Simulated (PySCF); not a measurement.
## Computed structure and properties of [Eu(CH3)3(H2O)]−

System: [Eu(CH3)3(H2O)]− (singlet in the valence; each metal's 4f electrons, 7 of them, lie in its core potential, out of spins and levels; a saddle point, relaxed within its symmetry); start: template (Cs). Method: PySCF 2.14.0, RKS PBE0, Eu lcecp-0-SVP with ECP53, C def2-SVP, H def2-SVP, O def2-SVP; non-relativistic Hamiltonian with scalar-relativistic core potentials where named; density fitting; no spin-orbit coupling.

Input of the relaxation:

```python
mol = gto.M(atom='''
Eu     0.02209    -0.02209     0.02209
C      1.53869     1.49451     1.53869
H      2.16789     2.12371     0.90929
H      0.90929     2.12371     2.16789
H      2.16789     0.86511     2.16789
C     -1.49451    -1.53869     1.53869
H     -2.12371    -2.16789     0.90929
H     -0.86511    -2.16789     2.16789
H     -2.12371    -0.90929     2.16789
C      1.53869    -1.53869    -1.49451
H      1.32889    -1.32889    -2.54331
H      2.58749    -1.32889    -1.28471
H      1.32889    -2.58749    -1.28471
O     -1.50501     1.50501    -1.50501
H     -1.30121     2.39011    -1.84561
H     -2.39011     1.30121    -1.84561''',
    basis={'Eu': 'lcecp-0-SVP', 'C': 'def2-SVP', 'H': 'def2-SVP', 'O': 'def2-SVP'},
    ecp={'Eu': 'lcecp-0-SVP'},
    charge=-1, spin=0)
mf = dft.RKS(mol, xc='PBE0')
mf.grids.atom_grid = (50, 194)  # f atoms: unpruned, at least (60, 302)
mf = mf.density_fit()  # fitting sets: Eu AutoAux, C def2-universal-JKFIT, H def2-universal-JKFIT, O def2-universal-JKFIT
mf.conv_tol = 1e-08; mf.max_cycle = 55
mf.kernel(dm0)  # dm0: converged density of the start geometry
# quasi-Newton relaxation in Cartesian coordinates to a largest gradient under 0.00045 Eh/bohr, steps kept in the point group
```

Run from Python with OMP_NUM_THREADS=4; the lines above give its settings. Where DIIS fails, smearing, a level shift and second-order steps follow.
It took 14 min on 4 threads of Intel(R) Xeon(R) Processor @ 2.50GHz (Skylake/Cascade Lake), on a shared host, from the converged density of the start.

Course of the relaxation:

| step | energy above end (eV) | largest force component within the symmetry (eV/Å) |
| --- | --- | --- |
| 0 | 0.9995 | 0.768 |
| 1 | 0.8728 | 0.224 |
| 2 | 0.7655 | 0.287 |
| 3 | 0.7064 | 0.389 |
| 4 | 0.6654 | 0.241 |
| 5 | 0.6458 | 0.073 |
| 6 | 0.6386 | 0.084 |
| 7 | 0.6300 | 0.161 |
| 52 | 0.0007 | 0.013 |
| 53 | 0.0006 | 0.013 |
| 54 | 0.0004 | 0.017 |
| 55 | 0.0001 | 0.019 |
| 56 | 0.0000 | 0.010 |
| 57 | 0.0000 | 0.014 |
(The steps between are left out.)

Relaxed geometry (Cs):

```xyz
16

Eu    0.3281   -0.3281   -0.2243
C     1.2368    1.9177    1.0413
H     2.0159    2.3411    0.3665
H     0.7478    2.8094    1.4909
H     1.8087    1.4744    1.8899
C    -1.9177   -1.2368    1.0413
H    -2.3411   -2.0159    0.3665
H    -1.4744   -1.8087    1.8899
H    -2.8094   -0.7478    1.4909
C     1.8651   -1.8651   -1.8570
H     1.7230   -1.7230   -2.9521
H     2.9583   -1.7144   -1.7024
H     1.7144   -2.9583   -1.7024
O    -1.5083    1.5083   -0.1324
H    -0.7260    1.8345    0.3898
H    -1.8345    0.7260    0.3898
```

```json
{"contact": "Eu1–C2 (CH3)", "Å": "2.733"}
{"contact": "Eu1–C6 (CH3)", "Å": "2.733"}
{"contact": "Eu1–C10 (CH3)", "Å": "2.718"}
{"contact": "Eu1–H15 (H2O)", "Å": "2.483"}
```

On the finer grid (75, 302):

The HOMO is not given (4f levels lie in the core), the LUMO is not given (4f levels lie in the core) and the dipole about the centre of mass is 0.57 D. The set of Mulliken populations of Eu1 outside the core potential is s 2.36, p 6.25, d 0.73, f 0.02 and the D3(BJ) dispersion energy (not in the energies) is -0.250 eV.

```csv
atom,Mulliken (e),Löwdin (e),spin (e)
Eu1,0.64,0.47,0.00
C2,-0.59,-0.51,0.00
H3,0.01,0.01,0.00
H4,-0.01,0.00,0.00
H5,0.01,0.01,0.00
C6,-0.59,-0.51,0.00
H7,0.01,0.01,0.00
H8,0.01,0.01,0.00
H9,-0.01,0.00,0.00
C10,-0.54,-0.53,0.00
H11,-0.01,0.00,0.00
H12,-0.01,0.00,0.00
H13,-0.01,0.00,0.00
O14,-0.35,-0.13,0.00
H15,0.22,0.07,0.00
H16,0.22,0.07,0.00
```

The 4f levels lie in the core potential and are missing. Their spin isn't counted.

On the grid (50, 194), as all that follows. Harmonic modes: 2 unstable, so a saddle point once the symmetry is let go (counted below −25 cm⁻¹); lowest -72 cm⁻¹ (negative: unstable), highest 3303 cm⁻¹, zero-point energy 3.284 eV.

Taking off one CH3 (charge -1, singlet; the rest: singlet) in vacuum, both parts rigid, costs 4.08 eV; the small basis without counterpoise inflates it.

Rigid scan of CH3 along the line from its metal, all other atoms held (where the atom bridges, its other bond changes as well):

(distance to C2 (Å), energy (eV)): (2.43, 0.265), (2.53, 0.106), (2.63, 0.024), (2.73, 0.000), (2.83, 0.019), (2.93, 0.070), (3.13, 0.233), (3.43, 0.556), (3.83, 1.012), (4.33, 1.522)

Taking off one H2O (charge 0, singlet; the rest: singlet) in vacuum, both parts rigid, costs 1.28 eV; the small basis without counterpoise inflates it.

Rigid scan of H2O along the line from its metal, all other atoms held (where the atom bridges, its other bond changes as well):

(distance to O14 (Å), energy (eV)): (2.30, 0.283), (2.40, 0.106), (2.50, 0.022), (2.60, 0.000), (2.70, 0.018), (2.80, 0.060), (3.00, 0.184), (3.30, 0.389), (3.70, 0.622), (4.20, 0.826)

One start shape was tried, so this needn't be the lowest isomer.

An lcecp potential fixes the number of 4f electrons, so in runs with it no electron can move into or out of that shell.
